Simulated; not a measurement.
Calculated with an electronic-structure code (gas phase, PBE0-D4/def2-TZVP geometries, no zero-point term in ΔE). CBS: MP2 limit from def2 TZ/QZ plus the TZ coupled-cluster correction, frozen cores. Functionals use def2-TZVPP. B3LYP here is the variant with VWN-RPA as its local correlation; programs differ in this. One conformer a species, not always the lowest.

Consider the formal exchange of groups at the Si–C bond: `C[SiH](O)C(N)=O` + `CN[SiH2]O` → `C[SiH](O)[SiH2]O` + `CNC(N)=O`.

```json
{"level": "r2SCAN-D4", "ΔE (kJ/mol)": "51.4"}
{"level": "B3LYP-D4", "ΔE (kJ/mol)": "56.2"}
{"level": "ωB97X-V", "ΔE (kJ/mol)": "50.3"}
{"level": "ωB97M-V", "ΔE (kJ/mol)": "61.8"}
{"level": "PBE", "ΔE (kJ/mol)": "44.3"}
{"level": "MP2/def2-TZVPP", "ΔE (kJ/mol)": "65.1"}
{"level": "HF/CBS(def2)", "ΔE (kJ/mol)": "52.1"}
{"level": "MP2/CBS(def2)", "ΔE (kJ/mol)": "67.2"}
```

(1) What does CCSD(T)/CBS give? (Estimate.)

Largest T1 diagnostic among the species: 0.015.

Answers

(1) The calculation gave: +60.9 kJ/mol. The listed levels differ from it by -9.5, -4.7, -10.6, 0.9, -16.6, 4.2, -8.8, 6.3 kJ/mol.

In def2-TZVPP, CCSD(T) changes the Hartree–Fock value by +8.6 kJ/mol (the triples alone add +1.7 kJ/mol) and MP2 changes it by +14.9 kJ/mol.

CCSD(T)/CBS has its own doubt, a few kJ/mol and more with outer-core shells, so smaller differences from it don't rank the levels.

Wall times of runs on species here (11 to 13 atoms): PBE0-D4/def2-TZVPP single point (4 runs), 2.3 to 5.5 s each on 2 to 4 threads, plus one NVIDIA H100 GPU for one of the runs; CCSD(T)/def2-TZVPP single point (4 runs), 13 s to 5.7 min each on 2 to 4 threads, plus one NVIDIA H100 GPU for one of the runs. They ran on various AMD EPYC and Arm Neoverse processors. The hosts and some GPUs were shared, and the program was a development build.
